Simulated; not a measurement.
Consider the formal exchange of groups at the Al–N bond: `[NH2][AlH][Cl]` + `CC(C)(C)C` → `CC(C)(C)[CH2][AlH][Cl]` + NH₃.

Gas-phase electronic energies from the program, PBE0-D4/def2-TZVP geometries. CCSD(T)/CBS adds triple-zeta CCSD(T) − MP2 to the extrapolated MP2 energy (def2 sets, frozen cores). This one scheme is used for every species. One conformer a species, not always the lowest.

| species | MP2/def2-TZVPP energy (Eh) |
| --- | --- |
| `[NH2][AlH][Cl]` | -758.25795 |
| `CC(C)(C)C` | -197.30655 |
| `CC(C)(C)[CH2][AlH][Cl]` | -899.06738 |
| NH₃ | -56.45581 |

Question: Work out ΔE.

Answer: ΔE = (-899.06738) + (-56.45581) − (-758.25795) − (-197.30655) = 0.04131 Eh = +108.5 kJ/mol. CCSD(T)/CBS gives +107.1 kJ/mol.

Largest T1 diagnostic among the species: 0.009.

Leaving LDA and LC-ωPBE aside and taking each functional with its dispersion term where it has one, the values, not all of them listed here, spread over 19.4 kJ/mol, from revPBE-D4 to B2PLYP. LDA lies −4.3 kJ/mol from PBE without D4. The D4 term adds −10.4 kJ/mol with B3LYP and −6.3 kJ/mol with PBE0; it sums over pairs of atoms, weighted by their polarisabilities, and B3LYP, whose exchange is more repulsive, gets the larger term. From BLYP to BHLYP (50 % exact exchange), in def2-TZVPP and without D4, ΔE moves by +3.7 kJ/mol.

B3LYP here is the variant with VWN-RPA as its local correlation; programs differ in this.

Wall times of runs on species here (4 to 19 atoms): PBE-D4/def2-TZVPP single point (4 runs), 0.9 to 15 s each on 2 threads, plus one NVIDIA H100 GPU for 2 of the runs; PBE0-D4/def2-TZVP relaxation (4 runs), 2.4 to 74 s each on 2 threads, plus one NVIDIA H100 GPU for 2 of the runs. The processor was AMD EPYC 7R13 (where recorded). Some hosts and some GPUs were shared, and the program was a development build.
